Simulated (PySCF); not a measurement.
Isomers of C6H15ClSi2.

All values: PBE0/pcSseg-1 (PySCF) at GFN2-xTB geometries, gas phase, one conformer each.

(1) Rank by the highest IAO charge on any atom, lowest value first.
A. `[CH2:1]=[C:2]([CH3:3])[Si@@H:4]([Cl:5])[CH2:6][CH2:7][SiH2:8][CH3:9]` with C1–C2–Si4–Cl5 -114°, C2–Si4–C6–C7 180°, Si4–C6–C7–Si8 -178°, C6–C7–Si8–C9 -61°
B. `[SiH3:1][CH2:2][CH2:3][SiH2:4][C@@H:5]([Cl:6])[CH:7]1[CH2:8][CH2:9]1` with Si1–C2–C3–Si4 72°, C2–C3–Si4–C5 173°, C3–Si4–C5–Cl6 -63°, Si4–C5–C7–C8 85°
C. `[CH2:1]=[CH:2][Si@H:3]([Cl:4])[SiH2:5][C:6]([CH3:7])([CH3:8])[CH3:9]` with C1–C2–Si3–Cl4 -175°, C2–Si3–Si5–C6 51°
D. `[CH3:1][CH:2]([CH3:3])[CH2:4]/[CH:5]=[C:6](\[Cl:7])[SiH2:8][SiH3:9]` with C1–C2–C4–C5 66°, C2–C4–C5–C6 -113°, C5–C6–Si8–Si9 -111°

(2) Rank by HOMO energy, highest first.
A. `[CH2:1]=[CH:2][Si@H:3]([Cl:4])[SiH2:5][C:6]([CH3:7])([CH3:8])[CH3:9]` with C1–C2–Si3–Cl4 -175°, C2–Si3–Si5–C6 51°
B. `[CH2:1]=[C:2]([CH3:3])[Si@@H:4]([Cl:5])[CH2:6][CH2:7][SiH2:8][CH3:9]` with C1–C2–Si4–Cl5 -114°, C2–Si4–C6–C7 180°, Si4–C6–C7–Si8 -178°, C6–C7–Si8–C9 -61°
C. `[CH3:1][CH:2]([CH3:3])[CH2:4]/[CH:5]=[C:6](\[Cl:7])[SiH2:8][SiH3:9]` with C1–C2–C4–C5 66°, C2–C4–C5–C6 -113°, C5–C6–Si8–Si9 -111°

(3) Rank by the lowest Hirshfeld charge on any atom, highest value first.
A. `[SiH3:1][CH2:2][CH2:3][SiH2:4][C@@H:5]([Cl:6])[CH:7]1[CH2:8][CH2:9]1` with Si1–C2–C3–Si4 72°, C2–C3–Si4–C5 173°, C3–Si4–C5–Cl6 -63°, Si4–C5–C7–C8 85°
B. `[CH3:1][CH:2]([CH3:3])[CH2:4]/[CH:5]=[C:6](\[Cl:7])[SiH2:8][SiH3:9]` with C1–C2–C4–C5 66°, C2–C4–C5–C6 -113°, C5–C6–Si8–Si9 -111°
C. `[CH2:1]=[C:2]([CH3:3])[Si@@H:4]([Cl:5])[CH2:6][CH2:7][SiH2:8][CH3:9]` with C1–C2–Si4–Cl5 -114°, C2–Si4–C6–C7 180°, Si4–C6–C7–Si8 -178°, C6–C7–Si8–C9 -61°
D. `[CH2:1]=[CH:2][Si@H:3]([Cl:4])[SiH2:5][C:6]([CH3:7])([CH3:8])[CH3:9]` with C1–C2–Si3–Cl4 -175°, C2–Si3–Si5–C6 51°

Results:

(1) D (+0.465 e), C (+0.649 e), B (+0.752 e), A (+0.923 e).

(2) C (-7.22 eV), A (-7.59 eV), B (-7.77 eV).

(3) B (-0.123 e), D (-0.136 e), A (-0.156 e), C (-0.212 e).

All values together:

```
                       SMILES  μ (D)  HOMO (eV)  LUMO (eV)  lowest IAO charge (e)  highest IAO charge (e)  lowest Hirshfeld charge (e)  highest Hirshfeld charge (e)
  C=C[Si@H](Cl)[SiH2]C(C)(C)C   2.12      -7.59      -0.83             -0.419 (C)             +0.649 (Si)                   -0.136 (C)                   +0.277 (Si)
   C=C(C)[Si@@H](Cl)CC[SiH2]C   1.61      -7.77      -0.42             -0.717 (C)             +0.923 (Si)                   -0.212 (C)                   +0.363 (Si)
[SiH3]CC[SiH2][C@@H](Cl)C1CC1   1.49      -7.67       0.35             -0.528 (C)             +0.752 (Si)                   -0.156 (C)                   +0.324 (Si)
  CC(C)C/C=C(\Cl)[SiH2][SiH3]   1.71      -7.22      -0.47             -0.418 (C)             +0.465 (Si)                   -0.123 (C)                   +0.234 (Si)
```

Conformers: `[CH2:1]=[CH:2][Si@H:3]([Cl:4])[SiH2:5][C:6]([CH3:7])([CH3:8])[CH3:9]` with C1–C2–Si3–Cl4 -175°, C2–Si3–Si5–C6 51°; `[CH2:1]=[C:2]([CH3:3])[Si@@H:4]([Cl:5])[CH2:6][CH2:7][SiH2:8][CH3:9]` with C1–C2–Si4–Cl5 -114°, C2–Si4–C6–C7 180°, Si4–C6–C7–Si8 -178°, C6–C7–Si8–C9 -61°; `[SiH3:1][CH2:2][CH2:3][SiH2:4][C@@H:5]([Cl:6])[CH:7]1[CH2:8][CH2:9]1` with Si1–C2–C3–Si4 72°, C2–C3–Si4–C5 173°, C3–Si4–C5–Cl6 -63°, Si4–C5–C7–C8 85°; `[CH3:1][CH:2]([CH3:3])[CH2:4]/[CH:5]=[C:6](\[Cl:7])[SiH2:8][SiH3:9]` with C1–C2–C4–C5 66°, C2–C4–C5–C6 -113°, C5–C6–Si8–Si9 -111°.

Timing: 4 timed runs behind this (PBE0/pcSseg-1 NMR shielding; inputs of 24 atoms) needed 69 s to 2.9 min of wall time each, on one thread of various Arm Neoverse and Intel Xeon processors. The hosts were shared with other jobs.
